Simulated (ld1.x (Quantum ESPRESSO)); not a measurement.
## Configuration tests for gadolinium (TM)

- Element: Gd (Z = 64)
- Generator: ld1.x (Quantum ESPRESSO) 7.5
- Type: norm-conserving Troullier–Martins (Kleinman–Bylander form)
- Functional: LDA (PZ)
- Relativity: scalar-relativistic
- Frozen core: [Kr] 4d10 4f7
- Valence charge: 11
- Reference configuration: 5s2 5p6 5d1 6s2 6p0
- Partial waves: 5p (bound): rc 2.15 bohr; 5d (bound): rc 1.90 bohr; 5s (bound): rc 1.45 bohr
- Local potential: the s channel
- Core correction: a·sin(br)/r model core inside 0.70 bohr

Occupied shells without a wave of their own: 6s. They enter only through the test configuration that unscreens the potential, and ld1.x also counts them in the model core charge.

Energies are relative to the spin-unpolarised reference configuration 5s2 5p6 5d1 6s2 6p0; without spin polarisation the order of configurations can differ from experiment.

ld1.x takes every shell without a wave as core, so the model core holds the 6s electrons as well and exchange and correlation see them twice. This cancels in the reference configuration, but the file is broken for other ones, and its errors say nothing about a proper core correction.

```csv
valence configuration,charge,ΔE all-electron (eV),error AE − PS (meV)
5s2 5p6 5d1 6s1 6p0,+1,6.856,-199
5s2 5p6 5d1 6s0 6p0,+2,19.233,-797
5s2 5p6 5d0 6s0 6p0,+3,39.279,-1397
5s2 5p6 5d1 6s1 6p1,0,2.960,-70
5s2 5p6 5d2 6s1 6p0,0,1.776,-71
5s2 5p5 5d1 6s2 6p0,+1,32.447,-224
5s2 5p6 5d1.5 6s1.5 6p0,0,0.843,-34
```

Cost: the calculation behind this took 2.5 s of wall time on one thread (processor not recorded).
